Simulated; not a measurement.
Abstraction of F: CH2BrF + C2H3Si → CH2Br + C2H3FSi

Species: CH2BrF (bromofluoromethane) `FCBr`, singlet; C2H3Si `C#C[SiH2]`, doublet; CH2Br `[CH2]Br`, doublet; C2H3FSi `C#C[SiH2]F`, singlet. A radical takes F: the energy is the difference in strength between the C–F bond broken and the Si–F bond made.

Shapes, held fixed at every level: PBE0-D4/def2-TZVP. Programs: an electronic-structure code. The zero-point and thermal change to 298 K, harmonic and unscaled (PBE0-D4/def2-TZVP), is -5.9 kJ/mol.

| level | kind | ΔH(298 K) (kJ/mol) | less CCSD(T)/def2-TZVPP |
| --- | --- | --- | --- |
| HF/def2-TZVPP | Hartree–Fock | -198.8 | -21.7 |
| r2SCAN-D4/def2-TZVPP | meta-GGA | -168.0 | +9.1 |
| PBE0-D4/def2-TZVPP | global hybrid | -157.3 | +19.8 |
| wB97M-V/def2-TZVPP | range-separated hybrid | -174.2 | +2.9 |
| wB97X-V/def2-TZVPP | range-separated hybrid | -172.3 | +4.8 |
| MP2/def2-SVP | perturbation theory | -170.9 | +6.2 |
| CCSD(T)/def2-TZVPP | coupled cluster or CI | -177.1 | 0.0 |

The highest level, CCSD(T)/def2-TZVPP, gives ΔH(298 K) = -177.1 kJ/mol; the levels span -198.8 to -157.3. The column of differences is taken from that level and isn't an error. No measured value is set beside it here. Spin contamination: C2H3Si (⟨S²⟩ up to 0.85). Open shells run unrestricted unless RO is named. Relativity is left out for Br unless named. Correlated rows may include outer-core shells of Br, which these sets cover unevenly.

Timing: 28 timed runs behind this (inputs of 4 to 7 atoms) needed 0.7 s to 4.4 min of wall time each (median 5.4 s), on 2 threads (processor not recorded). Among them: CCSD(T)/def2-SVP single point (4 runs), 0.7 to 2.6 s each; PBE0-D4/def2-TZVP vibrational analysis (4 runs), 14 s to 4.4 min each. The times give a sense of scale, and aren't a controlled comparison. The program was a development build.
